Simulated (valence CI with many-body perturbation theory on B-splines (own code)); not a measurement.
## Energy levels of Bk LXXIV

Method: valence CI with perturbative core correlation (CI+MBPT): six valence electrons over a frozen Dirac-Fock core [Ar], a basis of 7 s, 7 p, 8 d, 6 f, 4 g, 1 h functions for each j, with the one-electron correlation potential Σ1 (screened to all orders), the two-electron term Σ2, the three-electron term Σ3, Breit, model QED; selected single and double excitations, second order for the rest (own B-spline code, finite nucleus).

No measured spectrum was set against this ion. As an estimate, large intervals hold to a few tenths of a per cent, small ones and those within an open d or f shell to about a per cent. Among the levels kept, up to 1200 cm⁻¹ of a level comes from second order outside the variational space, and about a tenth of that is noise between levels of different J, which matters for small intervals. The list stops below the first excitations out of the core. Only levels of the ground parity were solved; by the run's estimate the other parity begins above the list, which can be wrong where configurations are misplaced.

Levels 1 to 15 of 15, with energies above the lowest level, (3d3/2^4 3d5/2^2) J=4. "Leading %" is the weight of the configuration and term that name the level; weights of strongly mixed levels are sums over their largest components and can fall short. In the jj column 3d3/2^4 stands for four electrons in 3d with j = 3/2. Lifetimes count E1, E2, E3, M1 and M2 decay at the calculated energies, and are blank where another channel may lead or the interval is too uncertain; long ones can be off by a factor of two.

```csv
No.,Configuration,Term,J,E (eV),Leading %,Second component,Lifetime,Leading jj
1,3d6,3F,4,0.00,43,23 % 3d6 5D,,3d3/2^4 3d5/2^2 (100 %)
2,3d6,3P,2,12.48,35,23 % 3d6 3D,14.0 s,3d3/2^4 3d5/2^2 (100 %)
3,3d6,3P,0,42.18,59,32 % 3d6 1S,47.0 ms,3d3/2^4 3d5/2^2 (99 %)
4,3d6,5D,4,243.27,47,23 % 3d6 3H,6.34 ns,3d3/2^3 3d5/2^3 (100 %)
5,3d6,5D,3,243.71,52,31 % 3d6 3F,5.41 ns,3d3/2^3 3d5/2^3 (100 %)
6,3d6,5D,1,251.36,39,32 % 3d6 3P,4.67 ns,3d3/2^3 3d5/2^3 (100 %)
7,3d6,3H,6,252.14,63,37 % 3d6 1I,128 μs,3d3/2^3 3d5/2^3 (100 %)
8,3d6,3G,5,253.20,63,37 % 3d6 3H,30.0 ns,3d3/2^3 3d5/2^3 (100 %)
9,3d6,3F,2,265.24,46,28 % 3d6 3P,10.3 ns,3d3/2^3 3d5/2^3 (100 %)
10,3d6,3D,3,267.12,35,23 % 3d6 3G,19.2 ns,3d3/2^3 3d5/2^3 (100 %)
11,3d6,3P,0,278.91,53,42 % 3d6 1S,,3d3/2^3 3d5/2^3 (98 %)
12,3d6,1G,4,287.45,50,25 % 3d6 3F,714 ns,3d3/2^3 3d5/2^3 (100 %)
13,3d6,3P,1,290.33,76,20 % 3d6 3D,12.9 ns,3d3/2^3 3d5/2^3 (100 %)
14,3d6,3F,3,290.39,59,35 % 3d6 1F,27.6 ns,3d3/2^3 3d5/2^3 (100 %)
15,3d6,1D,2,291.11,31,25 % 3d6 3P,89.2 ns,3d3/2^3 3d5/2^3 (99 %)
```

The ionisation energy to 3d5 2D_5/2 of the next ion comes out as 9239.8 eV (NIST: 9240 ± 90 eV (theoretical)). All 15 levels together are meant to be complete up to 374.38 eV.

Run time: the calculation behind this needed 4.4 min on one thread of Arm Neoverse N1. The host was shared with other jobs.
